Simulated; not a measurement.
Reactions of `[CH3][GeH]([NH2])[F]`.

Calculated with an electronic-structure code (gas phase, PBE0-D4/def2-TZVP geometries, no zero-point term in ΔE). CBS: MP2 limit from def2 TZ/QZ plus the TZ coupled-cluster correction, frozen cores. This one scheme is used for every species. def2 core potentials past Kr. For Ga, Ge, Se, Sn outer-core shells are correlated without core-valence functions, which leaves a few kJ/mol of doubt a bond. Scalar relativity is left out up to krypton. Each species was taken in one conformer, which may not be the lowest.

(1) Order these by ΔE at CCSD(T)/CBS, lowest first. (An estimate is asked.)
A. `[CH3][GeH]([NH2])[F]` + `Cl[SiH2][SeH]` → `C[Se][SiH2]Cl` + `[NH2][GeH2][F]`
B. `[CH3][GeH]([NH2])[F]` → `C[NH][GeH2][F]`
C. `[CH3][GeH]([NH2])[F]` + `FC1=C[SiH2]1` → `[CH3][GeH]([F])[F]` + `NC1=C[SiH2]1`
D. `[CH3][GeH]([NH2])[F]` + `C[O][Ga]([F])[F]` → `C[O][Ge]([CH3])([NH2])[F]` + `[F][GaH][F]`
E. `[CH3][GeH]([NH2])[F]` + `CC[O][SnH3]` → `CC[O][GeH]([CH3])[F]` + `[NH2][SnH3]`
F. `[CH3][GeH]([NH2])[F]` + CH₃SH → `C[S][GeH]([NH2])[F]` + CH₄
G. `[CH3][GeH]([NH2])[F]` + `C=CC(C)Cl` → `[NH2][GeH]([F])[Cl]` + `C=CC(C)C`
H. `[CH3][GeH]([NH2])[F]` → `[CH3][Ge][F]` + NH₃

Largest T1 diagnostic: 0.015, for `[F][GaH][F]`.

Results:

(1) C (-105.0 kJ/mol), G (-87.1 kJ/mol), F (-55.3 kJ/mol), D (-13.3 kJ/mol), E (+1.7 kJ/mol), A (+42.6 kJ/mol), B (+85.4 kJ/mol), H (+129.8 kJ/mol).

Wall times of runs on species here (4 to 15 atoms): PBE0-D4/def2-TZVP relaxation (22 runs), 0.85 s to 2 min each on 2 to 4 threads, plus one NVIDIA H100 GPU for 3 of the runs; PBE0-D4/def2-TZVP vibrational analysis (18 runs), 1.7 s to 5.2 min each on 2 to 4 threads. They ran on various AMD EPYC, Arm Neoverse and Intel Xeon processors (where recorded). Some hosts and some GPUs were shared with other jobs. The program was a development build.
